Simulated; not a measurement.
Neutral rutherfordium inside a hard spherical wall (all orbitals vanish at R), configuration held at [Rn] 5f14 6d2 7s2 and not refilled when levels cross. All-electron calculation, scalar-relativistic Kohn-Sham, r2SCAN, spin-unpolarised, spherical densities, finite nucleus; meta-GGA in the generalised Kohn-Sham scheme; Fermi nuclear charge, rms radius 5.95 fm (estimated from 0.836 A^(1/3) + 0.57 fm). Program: a radial shooting solver on a logarithmic mesh with Libxc functionals. Eigenvalues in eV, with the zero of energy where the potential of the charges vanishes at infinity; a dash marks a level that is unbound or too diffuse for the functional's potential to be trusted. A positive occupied level is held by the wall or, in an anion where self-interaction has pushed it up, behind a barrier. The pressure on the wall is -dE/dV.

[
 {"R (bohr)": "free", "E (hartree)": "-38465.6183", "kinetic (hartree)": "48113.784", "e(6p)": "-34.440", "e(5f)": "-17.958", "e(7s)": "-5.974", "e(6d)": "-2.052", "e(7p, empty)": "-1.009", "e(7d, empty)": "-", "pressure (GPa)": "0"},
 {"R (bohr)": "20", "E (hartree)": "-38465.6183", "kinetic (hartree)": "48113.784", "e(6p)": "-34.440", "e(5f)": "-17.958", "e(7s)": "-5.974", "e(6d)": "-2.052", "e(7p, empty)": "-1.009", "e(7d, empty)": "0.923", "pressure (GPa)": "< 0.0001"},
 {"R (bohr)": "12", "E (hartree)": "-38465.6182", "kinetic (hartree)": "48113.785", "e(6p)": "-34.416", "e(5f)": "-17.934", "e(7s)": "-5.958", "e(6d)": "-2.033", "e(7p, empty)": "-0.941", "e(7d, empty)": "2.466", "pressure (GPa)": "0.00236"},
 {"R (bohr)": "10", "E (hartree)": "-38465.6173", "kinetic (hartree)": "48113.792", "e(6p)": "-34.337", "e(5f)": "-17.853", "e(7s)": "-5.906", "e(6d)": "-1.964", "e(7p, empty)": "-0.773", "e(7d, empty)": "3.767", "pressure (GPa)": "0.0244"},
 {"R (bohr)": "5", "E (hartree)": "-38465.3972", "kinetic (hartree)": "48114.948", "e(6p)": "-30.355", "e(5f)": "-13.669", "e(7s)": "-1.818", "e(6d)": "1.925", "e(7p, empty)": "7.263", "e(7d, empty)": "22.992", "pressure (GPa)": "23.9"},
 {"R (bohr)": "3.5", "E (hartree)": "-38464.1640", "kinetic (hartree)": "48120.287", "e(6p)": "-22.936", "e(5f)": "-5.343", "e(7s)": "12.984", "e(6d)": "11.770", "e(7p, empty)": "31.958", "e(7d, empty)": "62.211", "pressure (GPa)": "399"},
 {"R (bohr)": "1.5", "E (hartree)": "-38379.0157", "kinetic (hartree)": "48432.607", "e(6p)": "163.89", "e(5f)": "135.87", "e(7s)": "469.09", "e(6d)": "264.34", "e(7p, empty)": "584.63", "e(7d, empty)": "701.15", "pressure (GPa)": "268000"}
]

Run times: 7 timed runs behind this took 0.16 to 0.18 s of wall time each (median 0.17 s), on one thread (processor not recorded).
